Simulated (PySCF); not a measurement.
Sc2(mu-Cl)2(Cl)4 (Cl₆Sc₂), SMILES [Cl][Sc]([Cl])[Cl].[Sc]([Cl])([Cl])[Cl] (of the two monomers; the molecule is their bridged dimer), neutral, multiplicity 1. Atoms are numbered in the order given.

```xyz
8

Sc     0.0000     0.0000     1.7867
Sc     0.0000     0.0000    -1.7867
Cl    -1.7292     0.0000     0.0000
Cl     0.0000     1.9152     2.9796
Cl     0.0000    -1.9152     2.9796
Cl     1.7292     0.0000     0.0000
Cl     0.0000     1.9152    -2.9796
Cl     0.0000    -1.9152    -2.9796
```
Charge 0, spin multiplicity 1.

Geometry optimised at B3LYP-D3(BJ)/def2-SVP.

Method: KT2/pcSseg-1 in PySCF.

GIAO shieldings, no solvent; atoms alike by connectivity are averaged. δ = σ(ref) − σ: ³⁵Cl against HCl (σ = 945.4 ppm), references at their B3LYP-D3(BJ)/def2-TZVP geometries, non-relativistic (without spin–orbit terms, shifts of atoms bonded to Cl or Br come out too high).

```json
[
 {"nucleus": "³⁵Cl", "atoms": "Cl4, Cl5, Cl7, Cl8", "count": "4", "δ (ppm)": "764.4"},
 {"nucleus": "³⁵Cl", "atoms": "Cl3, Cl6", "count": "2", "δ (ppm)": "482.1"}
]
```
